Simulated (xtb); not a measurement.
xtb input (GFN2-xTB):

```bash
xtb mol.xyz --gfn 2 --ohess tight --chrg -1 --uhf 0
```
mol.xyz:
```
8

C      2.11997785    -0.00555405    -0.11449840
C      1.00964245     0.75271124     0.23277040
C     -0.31181675     0.06763947     0.05424327
F     -0.97300874    -0.02367767     1.19724248
F     -0.39150013    -1.25804243    -0.48495371
F     -1.08613313     0.82065680    -0.76559334
H      3.11273987     0.34310535    -0.05040568
H      2.07567021    -1.04515045    -0.55049433
```

Output:

```
           -------------------------------------------------
          |                Calculation Setup                |
           -------------------------------------------------

           -------------------------------------------------
          |                 G F N 2 - x T B                 |
           -------------------------------------------------

        Reference                      10.1021/acs.jctc.8b01176
      * Hamiltonian:
        H0-scaling (s, p, d)           1.850000    2.230000    2.230000
        zeta-weighting                 0.500000
      * Dispersion:
        s8                             2.700000
        a1                             0.520000
        a2                             5.000000
        s9                             5.000000
      * Repulsion:
        kExp                           1.500000    1.000000
        rExp                           1.000000
      * Coulomb:
        alpha                          2.000000
        third order                    shell-resolved
        anisotropic                    true
        a3                             3.000000
        a5                             4.000000
        cn-shift                       1.200000
        cn-exp                         4.000000
        max-rad                        5.000000

          ...................................................
          :                      SETUP                      :
          :.................................................:
          :  # basis functions                  26          :
          :  # atomic orbitals                  26          :
          :  # shells                           14          :
          :  # electrons                        36          :
          :  max. iterations                   250          :
          :  Hamiltonian                  GFN2-xTB          :
          :  restarted?                      false          :
          :  GBSA solvation                  false          :
          :  PC potential                    false          :
          :  electronic temp.          300.0000000     K    :
          :  accuracy                    1.0000000          :
          :  -> integral cutoff          0.2500000E+02      :
          :  -> integral neglect         0.1000000E-07      :
          :  -> SCF convergence          0.1000000E-05 Eh   :
          :  -> wf. convergence          0.1000000E-03 e    :
          :  Broyden damping             0.4000000          :
          :  net charge                         -1          :
          :  unpaired electrons                  0          :
          ...................................................

 iter      E             dE          RMSdq      gap      omega  full diag
   1    -21.7694645 -0.217695E+02  0.612E+00    3.62       0.0  T
   2    -21.8495740 -0.801095E-01  0.395E+00    3.30       1.0  T
   3    -21.8587152 -0.914119E-02  0.252E+00    3.77       1.0  T
   4    -21.8667809 -0.806574E-02  0.114E+00    3.45       1.0  T
   5    -21.8728517 -0.607073E-02  0.266E-01    3.63       1.0  T
   6    -21.8730065 -0.154874E-03  0.897E-02    3.60       1.0  T
[...]

 * 6 selected distances

     #   Z          #   Z                                           value/Å
     1   6 C        2   6 C                                       1.3151710
     2   6 C        3   6 C                                       1.3751971 (max)
     3   6 C        4   9 F                                       1.3554090
     3   6 C        6   9 F                                       1.3557368
     1   6 C        7   1 H                                       1.0865922 (min)
     1   6 C        8   1 H                                       1.0936366

 * 3 distinct bonds (by element types)

   Z      Z             #   av. dist./Å        max./Å        min./Å
   1 H    6 C           2     1.0901144     1.0936366     1.0865922
   6 C    6 C           2     1.3451840     1.3751971     1.3151710
Molecule has the following symmetry elements: (sigma)
It seems to be the Cs point group
   6 C    9 F           2     1.3555729     1.3557368     1.3554090

           -------------------------------------------------
          |               Frequency Printout                |
           -------------------------------------------------
 projected vibrational frequencies (cm⁻¹)
eigval :       -0.00    -0.00    -0.00     0.00     0.00     0.00
eigval :      122.56   140.82   256.64   297.27   394.78   431.29
eigval :      492.39   566.47   704.91   836.80   880.85  1004.97
eigval :     1063.43  1237.75  1474.86  1786.40  2850.44  2973.97
 reduced masses (amu)
   1: 13.29   2: 15.95   3: 13.34   4: 16.71   5: 17.59   6: 17.89   7: 13.31   8: 13.67
   9: 18.18  10: 18.06  11: 14.53  12: 10.17  13: 15.23  14: 14.24  15:  6.95  16: 14.59
  17:  3.77  18: 13.19  19:  4.98  20: 11.36  21:  2.77  22: 11.90  23:  1.80  24:  1.67
 IR intensities (km·mol⁻¹)
   1:  2.82   2:  7.90   3:  2.24   4:  9.66   5:  2.31   6:  7.19   7:  0.74   8: 64.46
   9:169.00  10:  7.89  11: 41.91  12: 13.87  13: 27.95  14:285.19  15: 12.01  16:216.01
  17:  3.02  18:313.11  19: 22.40  20:576.13  21:  8.56  22: 86.57  23:155.17  24:193.40
 Raman intensities (Ä⁴*amu⁻¹)
   1:  0.00   2:  0.00   3:  0.00   4:  0.00   5:  0.00   6:  0.00   7:  0.00   8:  0.00
   9:  0.00  10:  0.00  11:  0.00  12:  0.00  13:  0.00  14:  0.00  15:  0.00  16:  0.00
  17:  0.00  18:  0.00  19:  0.00  20:  0.00  21:  0.00  22:  0.00  23:  0.00  24:  0.00
 output can be read by thermo (or use thermo option).
 writing <g98.out> molden fake output.
 recommended (thermochemical) frequency scaling factor: 1.0
           -------------------------------------------------
          |             Thermodynamic Functions             |
           -------------------------------------------------

cs  symmetry found (for desy threshold:  0.10E+00) used in thermo

          ...................................................
          :                      SETUP                      :
          :.................................................:
          :  # frequencies                          18      :
          :  # imaginary freq.                       0      :
          :  linear?                             false      :
          :  only rotor calc.                    false      :
          :  symmetry                               cs      :
          :  rotational number                       1      :
          :  scaling factor                  1.0000000      :
          :  rotor cutoff                   50.0000000 cm⁻¹ :
          :  imag. cutoff                  -20.0000000 cm⁻¹ :
          :.................................................:

    mode    ω/cm⁻¹     T·S(HO)/kcal·mol⁻¹    T·S(FR)/kcal·mol⁻¹   T·S(vib)
   ------------------------------------------------------------------------
       1    122.56    -0.91222 ( 97.30%)    -0.79069 (  2.70%)    -0.90895
       2    140.82    -0.83262 ( 98.44%)    -0.74957 (  1.56%)    -0.83133
       3    256.64    -0.50225 ( 99.86%)    -0.57188 (  0.14%)    -0.50235
       4    297.27    -0.42702 ( 99.92%)    -0.52836 (  0.08%)    -0.42710
   ------------------------------------------------------------------------

   temp. (K)  partition function   enthalpy   heat capacity  entropy
                                   cal/mol     cal/K/mol   cal/K/mol   J/K/mol
 298.15  VIB   14.4                 2246.415     15.400     12.826
         ROT  0.144E+06              888.752      2.981     26.585
         INT  0.208E+07             3135.167     18.381     39.411
         TR   0.896E+27             1481.254      4.968     39.549
         TOT                        4616.4212    23.3489    78.9597   330.3675

       T/K    H(0)-H(T)+PV         H(T)/Eh          T*S/Eh         G(T)/Eh
   ------------------------------------------------------------------------
    298.15    0.735674E-02    0.472625E-01    0.375163E-01    0.974616E-02
   ------------------------------------------------------------------------

         :::::::::::::::::::::::::::::::::::::::::::::::::::::
         ::                  THERMODYNAMIC                  ::
Note: The following floating-point exceptions are signalling: IEEE_DENORMAL
normal termination of xtb
         :::::::::::::::::::::::::::::::::::::::::::::::::::::
         :: total free energy         -21.762634492410 Eh   ::
         ::.................................................::
         :: total energy              -21.772380655960 Eh   ::
         :: zero point energy           0.039905742605 Eh   ::
         :: G(RRHO) w/o ZPVE           -0.030159579056 Eh   ::
         :: G(RRHO) contrib.            0.009746163550 Eh   ::
         :::::::::::::::::::::::::::::::::::::::::::::::::::::

optimized geometry written to: xtbopt.xyz

           -------------------------------------------------
          | TOTAL ENERGY              -21.772380655960 Eh   |
          | TOTAL ENTHALPY            -21.725118177880 Eh   |
          | TOTAL FREE ENERGY         -21.762634492410 Eh   |
          | GRADIENT NORM               0.000170178410 Eh/α |
          | HOMO-LUMO GAP               3.582701626110 eV   |
           -------------------------------------------------

------------------------------------------------------------------------
------------------------------------------------------------------------
 total:
 SCF:
 ANC optimizer:
 analytical hessian:
```
